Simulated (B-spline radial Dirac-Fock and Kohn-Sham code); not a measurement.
**Magnetic form factor of the 5d shell of Lr³¹⁺**

System: the Lr³¹⁺ ion in the configuration [Xe] 4f14 5d4.

Method: Dirac-Fock orbitals of the configuration average with a finite nucleus. Computed with a radial finite-basis atomic code. ⟨j_K⟩ is the integral of the 5d radial density with the spherical Bessel function j_K(4πsr), s = sin θ/λ.

```
s (Å⁻¹)     ⟨j0⟩     ⟨j2⟩    ⟨j4⟩
      0   1.0000   0.0000  0.0000
   0.05   0.9922   0.0031  0.0000
    0.1   0.9693   0.0122  0.0001
   0.15   0.9319   0.0269  0.0003
    0.2   0.8817   0.0463  0.0008
   0.25   0.8204   0.0694  0.0018
    0.3   0.7502   0.0949  0.0036
   0.35   0.6736   0.1216  0.0064
    0.4   0.5931   0.1481  0.0103
   0.45   0.5113   0.1732  0.0156
    0.5   0.4305   0.1957  0.0221
    0.6   0.2803   0.2292  0.0391
    0.7   0.1556   0.2439  0.0600
    0.8   0.0634   0.2387  0.0826
    0.9   0.0048   0.2164  0.1040
      1  -0.0239   0.1818  0.1212
    1.1  -0.0294   0.1410  0.1323
    1.2  -0.0195   0.0996  0.1360
    1.4   0.0186   0.0319  0.1223
    1.6   0.0495  -0.0038  0.0894
```

Radial moments of the shell: ⟨r²⟩ = 0.4226, ⟨r⁴⟩ = 0.2474, ⟨r⁶⟩ = 0.1833 in powers of bohr.
